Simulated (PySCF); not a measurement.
The aim was a calculation of C$_{2}$H$_{7}$Sb (SMILES [CH3][SbH][CH3]), singlet, at a GFN2-xTB geometry (all electrons, no relativity) with CASSCF(6,5)/STO-3G (PySCF).

Input for PySCF:
```python
from pyscf import gto, scf, mcscf
import numpy

mol = gto.M(
    atom='''
Sb   -0.15700616   -0.22770019    0.29229041
H    -0.84819934   -1.24264275   -0.89840329
C    -0.84289867    1.55354478   -0.72647581
H    -0.59500812    1.49643892   -1.78027621
H    -0.36484457    2.42514410   -0.29313831
H    -1.91613851    1.65322108   -0.61476696
C     1.75651243   -0.22726542   -0.71746859
H     1.61870682   -0.02013772   -1.77260547
H     2.23653019   -1.19169821   -0.60037756
H     2.39458494    0.53470814   -0.28357662
''',
    basis='sto-3g',
    verbose=3,
)

mf = scf.RHF(mol)
mf.kernel()
mc = mcscf.CASSCF(mf, 45, 6)
mc.fix_spin_(ss=0.0)
mc.kernel()
occ = numpy.linalg.eigvalsh(mc.fcisolver.make_rdm1(mc.ci, mc.ncas, mc.nelecas))[::-1]
ss = mc.fcisolver.spin_square(mc.ci, mc.ncas, mc.nelecas)[0]
print('natural occupations', occ.round(4), ' <S^2>', round(ss, 4))
```

What the program printed (banner, timings and long lists left out):

```
converged SCF energy = -6330.2590451825
Traceback (most recent call last):
  File "input.py", line 25, in <module>
  File "site-packages/pyscf/mcscf/mc1step.py", line 870, in kernel
  File "site-packages/pyscf/mcscf/casci.py", line 878, in check_sanity
AssertionError
```

Q: What went wrong, and how is it mended?

A: The active space reaches past the basis. The run stops with an error: `AssertionError`. Mend: 5 orbitals.
```diff
 mf.kernel()
-mc = mcscf.CASSCF(mf, 45, 6)
+mc = mcscf.CASSCF(mf, 5, 6)
 mc.fix_spin_(ss=0.0)
```
The mended run converges to -6330.29241 Eh.
